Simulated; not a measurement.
Results of a calculation; reference values are marked as such.
Neutral fermium inside a hard spherical wall (all orbitals vanish at R), configuration held at [Rn] 5f12 7s2 and not refilled when levels cross. Code: a radial shooting solver on a logarithmic mesh with Libxc functionals. Model: scalar-relativistic Kohn-Sham, r2SCAN, spin-polarised, spherical densities, finite nucleus; open shells are filled with parallel spins first (spin-orbit coupling, left out, can overturn this in heavy ions); meta-GGA in the generalised Kohn-Sham scheme; Fermi nuclear charge, rms radius 5.89 fm (estimated from 0.836 A^(1/3) + 0.57 fm). Eigenvalues in eV for spin up, with the zero of energy where the potential of the charges vanishes at infinity; a dash marks a level that is unbound or too diffuse for the functional's potential to be trusted. A positive occupied level is held by the wall or, in an anion where self-interaction has pushed it up, behind a barrier. The pressure on the wall is -dE/dV.

\begin{tabular}{lrrrrrrrrr}
R (bohr) & E (hartree) & kinetic (hartree) & e(6s) & e(6p) & e(5f) & e(7s) & e(7p, empty) & e(6d, empty) & pressure (GPa) \\ \hline
free & -34696.9124 & 42396.397 & -61.861 & -26.232 & -5.869 & -4.170 & -0.579 & -0.348 & 0 \\
20 & -34696.9124 & 42396.397 & -61.861 & -26.232 & -5.869 & -4.170 & -0.578 & -0.348 & < 0.0001 \\
15 & -34696.9124 & 42396.397 & -61.860 & -26.231 & -5.868 & -4.169 & -0.567 & -0.344 & < 0.0001 \\
12 & -34696.9122 & 42396.400 & -61.842 & -26.213 & -5.850 & -4.155 & -0.503 & -0.319 & 0.00335 \\
10 & -34696.9108 & 42396.415 & -61.750 & -26.122 & -5.760 & -4.083 & -0.275 & -0.211 & 0.0387 \\
5 & -34696.6680 & 42397.640 & -58.304 & -22.852 & -2.342 & 0.778 & 9.376 & 3.998 & 24.3 \\
3 & -34693.5717 & 42411.287 & -44.554 & -9.364 & 12.777 & 37.442 & 64.254 & 24.944 & 1470 \\
2 & -34672.7276 & 42491.148 & 1.291 & 47.771 & 61.886 & 191.44 & 253.95 & 107.09 & 32900 \\
\end{tabular}

Run times: 8 timed runs behind this needed 0.22 to 0.39 s of wall time each (median 0.27 s), on one thread (processor not recorded).
